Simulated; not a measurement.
Reaction (redistribution): `B[Se]CC` + `C=[CH][SnH2][CH3]` → `C=C[Se]CC` + `[BH2][SnH2][CH3]`

Calculated with an electronic-structure code (gas phase, PBE0-D4/def2-TZVP geometries, no zero-point term in ΔE). CCSD(T)/CBS is the MP2 limit (def2-TZVPP, def2-QZVPP) plus CCSD(T) − MP2 in def2-TZVPP, frozen cores. DFT in def2-TZVPP. B3LYP here is the variant with VWN-RPA as its local correlation; programs differ in this. Elements past krypton have def2 core potentials. For Se, Sn outer-core shells are correlated without core-valence functions, which leaves a few kJ/mol of doubt a bond. Scalar relativity is left out up to krypton. Each species was taken in one conformer, which may not be the lowest.

```json
{"level": "PBE-D4", "ΔE (kcal/mol)": "29.2", "difference from CCSD(T)/CBS": "-1.9"}
{"level": "r2SCAN-D4", "ΔE (kcal/mol)": "29.9", "difference from CCSD(T)/CBS": "-1.2"}
{"level": "PBE0-D4", "ΔE (kcal/mol)": "29.3", "difference from CCSD(T)/CBS": "-1.8"}
{"level": "B3LYP-D4", "ΔE (kcal/mol)": "29.3", "difference from CCSD(T)/CBS": "-1.8"}
{"level": "ωB97X-V", "ΔE (kcal/mol)": "29.3", "difference from CCSD(T)/CBS": "-1.8"}
{"level": "B2PLYP", "ΔE (kcal/mol)": "30.3", "difference from CCSD(T)/CBS": "-0.8"}
{"level": "PBE", "ΔE (kcal/mol)": "29.4", "difference from CCSD(T)/CBS": "-1.7"}
{"level": "r2SCAN", "ΔE (kcal/mol)": "29.9", "difference from CCSD(T)/CBS": "-1.2"}
{"level": "B3LYP", "ΔE (kcal/mol)": "29.5", "difference from CCSD(T)/CBS": "-1.6"}
{"level": "MP2/def2-TZVPP", "ΔE (kcal/mol)": "31.0", "difference from CCSD(T)/CBS": "-0.1"}
{"level": "CCSD/def2-TZVPP", "ΔE (kcal/mol)": "30.1", "difference from CCSD(T)/CBS": "-1.0"}
{"level": "CCSD(T)/def2-TZVPP", "ΔE (kcal/mol)": "30.6", "difference from CCSD(T)/CBS": "-0.5"}
{"level": "MP2/def2-QZVPP", "ΔE (kcal/mol)": "31.2", "difference from CCSD(T)/CBS": "0.1"}
{"level": "HF/CBS(def2)", "ΔE (kcal/mol)": "29.4", "difference from CCSD(T)/CBS": "-1.7"}
{"level": "MP2/CBS(def2)", "ΔE (kcal/mol)": "31.5", "difference from CCSD(T)/CBS": "0.4"}
{"level": "CCSD/CBS(def2)", "ΔE (kcal/mol)": "30.6", "difference from CCSD(T)/CBS": "-0.5"}
{"level": "CCSD(T)/CBS", "ΔE (kcal/mol)": "31.1", "difference from CCSD(T)/CBS": "0"}
```

Largest T1 diagnostic among the species: 0.012.

In def2-TZVPP, CCSD(T) changes the Hartree–Fock value by +1.1 kcal/mol (the triples alone add +0.5 kcal/mol) and MP2 changes it by +1.5 kcal/mol.

CCSD(T)/CBS has its own doubt, a few kJ/mol and more with outer-core shells, so smaller differences from it don't rank the levels.

Wall-clock times of runs on species here (10 to 13 atoms): PBE-D4/def2-TZVPP single point (4 runs), 1.8 to 3.2 s each on 2 to 4 threads, plus one NVIDIA H100 GPU for one of the runs; B3LYP-D4/def2-TZVPP single point (4 runs), 2.2 to 5 s each on 2 to 4 threads, plus one NVIDIA H100 GPU for one of the runs; MP2/def2-QZVPP single point (4 runs), 4.6 to 21 s each on 2 to 4 threads, plus one NVIDIA H100 GPU for one of the runs; PBE0-D4/def2-TZVP vibrational analysis (2 runs), 1.9 to 2.4 min each on 2 to 4 threads. They ran on various AMD EPYC, Arm Neoverse and Intel Xeon processors. The hosts and some GPUs were shared, so the times are rough. The program was a development build.
